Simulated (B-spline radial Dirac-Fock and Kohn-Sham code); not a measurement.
# Binding energies of Rf in different valence configurations

Calculated with a radial finite-basis atomic code, using relaxed Dirac-Fock hole states (ΔSCF) with Breit and QED corrections and a finite nucleus. Correlation and solid-state effects are left out.

Reference: the tabulated ground configuration [Rn] 5f14 6d2 7s2, with 2s 30981.6 eV, 3d3/2 5333.2 eV, 4p3/2 1584.1 eV, 4f5/2 720.0 eV, 5p3/2 333.8 eV, 5f5/2 22.98 eV, Kα1 133928.2 eV, Kβ1 150768.5 eV, Lα1 17855.6 eV, Lβ2 21711.1 eV.

**Question.** One of these configurations gives the following shifts from the reference, in eV: average energy +0.58, 2s +3.37, 3d3/2 +3.35, 4p3/2 +3.35, 4f5/2 +3.33, 5p3/2 +3.36, 5f5/2 +3.33, Kα1 -0.10, Kβ1 -0.07, Lα1 +0.03, Lβ2 +0.05. Which?
A. [Rn] 5f14 6d1 7s2 7p1
B. [Rn] 5f14 6d2 7s1 7p1
C. [Rn] 5f14 6d3 7s1
D. [Rn] 5f14 6d4

**Answer.** A. The others give [Rn] 5f14 6d4: 2s -2.49; [Rn] 5f14 6d3 7s1: 2s -1.41; [Rn] 5f14 6d2 7s1 7p1: 2s +1.72.
